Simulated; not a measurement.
Results of a calculation; reference values are marked as such.
U67+, 25 electrons, occupied as [Ar] 3d7. Code: a radial shooting solver on a logarithmic mesh with Libxc functionals. Model: Dirac Kohn-Sham, BLYP, spin-unpolarised, spherical densities, finite nucleus; open shells fill j = l - 1/2 first; Fermi nuclear charge, rms radius 5.8571 fm. Some entries of the table are withheld. Estimate them.

orbital,occ.,eigenvalue (hartree),r(max) (bohr)
1s1/2,2,-4426.358,0.008130
2s1/2,2,-965.5560,0.04848
2p1/2,2,-939.3110,(1)
2p3/2,4,-797.4457,(2)
3s1/2,2,-358.2045,0.1346
3p1/2,2,-346.9939,(3)
3p3/2,4,-311.6724,(4)
3d3/2,4,-295.0257,0.1074
3d5/2,3,-287.6029,0.1118
4s1/2,0,(5),0.2777
4p1/2,0,(6),(7)
4p3/2,0,(8),(9)

Answer. 
(1) 2p1/2 r(max) (bohr): 0.03456
(2) 2p3/2 r(max) (bohr): 0.04344
(3) 3p1/2 r(max) (bohr): 0.1242
(4) 3p3/2 r(max) (bohr): 0.1408
(5) 4s1/2 eigenvalue (hartree): -182.8755
(6) 4p1/2 eigenvalue (hartree): -177.9453
(7) 4p1/2 r(max) (bohr): 0.2707
(8) 4p3/2 eigenvalue (hartree): -165.1122
(9) 4p3/2 r(max) (bohr): 0.2957

The run behind this took 0.07 s of wall time on one thread (processor not recorded).
